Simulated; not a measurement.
Effect of the nuclear size on neutral meitnerium, [Rn] 5f14 6d7 7s2. All-electron calculation, Dirac Kohn-Sham, LDA (Slater exchange, Perdew-Wang correlation), spin-unpolarised, spherical densities, finite nucleus; open shells fill j = l - 1/2 first; Fermi nuclear charge, rms radius 6.02 fm. Program: a radial shooting solver on a logarithmic mesh with Libxc functionals. The rms radius is varied about that value; shifts are against it.

rms radius (fm),total energy shift (eV),density at nucleus (e/bohr^3),1s1/2 shift (meV),2s1/2 shift (meV),6s1/2 shift (meV),6p1/2 shift (meV),7s1/2 shift (meV),6d5/2 shift (meV),7p1/2 (empty) shift (meV)
5.4056,-380,2.921e+07,-137000,-28200,-128,-12.6,-11.8,5.27,0.975
5.827,-120,2.738e+07,-43300,-8890,-40.3,-4.00,-3.72,1.66,0.307
6.0196,0,2.662e+07,0.000,0.000,0.000,0.000,0.000,0.000,0.000
6.4651,279,2.503e+07,101000,20700,93.9,9.35,8.65,-3.87,-0.714
7.0309,638,2.328e+07,231000,47300,214,21.4,19.7,-8.84,-1.63

Slopes of the eigenvalues against <r^2> in GHz/fm^2, as finite differences over the two radii next to the reference (eigenvalue slopes, not the field-shift constants of lines): 1s1/2 4450000, 2s1/2 913000, 6s1/2 4140, 6p1/2 411, 7s1/2 381, 6d5/2 -171, 7p1/2 (empty) -31.5.

Timing: 5 timed runs behind this took 0.24 s of wall time each, on one thread (processor not recorded).
